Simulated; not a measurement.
Q: These are the eigenvalues of the occupied orbitals of an atom or ion with whole-number occupations (Ry). All-electron calculation, Dirac Kohn-Sham, PBE, spin-unpolarised, spherical densities, point nucleus. Program: a radial shooting solver on a logarithmic mesh with Libxc functionals.

1s1/2: -11614.51
2s1/2: -2292.872
2p1/2: -2217.575
2p3/2: -1687.699
3s1/2: -613.7987
3p1/2: -580.0662
3p3/2: -454.0731
3d3/2: -404.3190
3d5/2: -381.0018
4s1/2: -180.1749
4p1/2: -164.5534
4p3/2: -129.6848
4d3/2: -106.0663
4d5/2: -100.0495
4f5/2: -68.98363
4f7/2: -67.26940
5s1/2: -55.83674
5p1/2: -49.22800
5p3/2: -39.63454
5d3/2: -30.09612
5d5/2: -28.63347
6s1/2: -20.51884
6p1/2: -18.07251
5f5/2: -17.46372
5f7/2: -17.15924
6p3/2: -15.60654

Which element is it, and in what charge state? The configuration may be excited. Open shells, if any, are shared by 2j + 1.

A: Z = 104, rutherfordium, charge +12: Rf12+ in [Rn] 5f6. The list shows which subshells hold electrons but not how many an open one holds; the 1s level, -5807.3 hartree, gives Z - s = 107.8 by -(Z - s)^2/2, which with screening and relativity narrows Z to a few neighbours, and the depths of the outer levels then fix element, charge and occupations together.

The run behind this needed 0.22 s of wall time on one thread (processor not recorded).
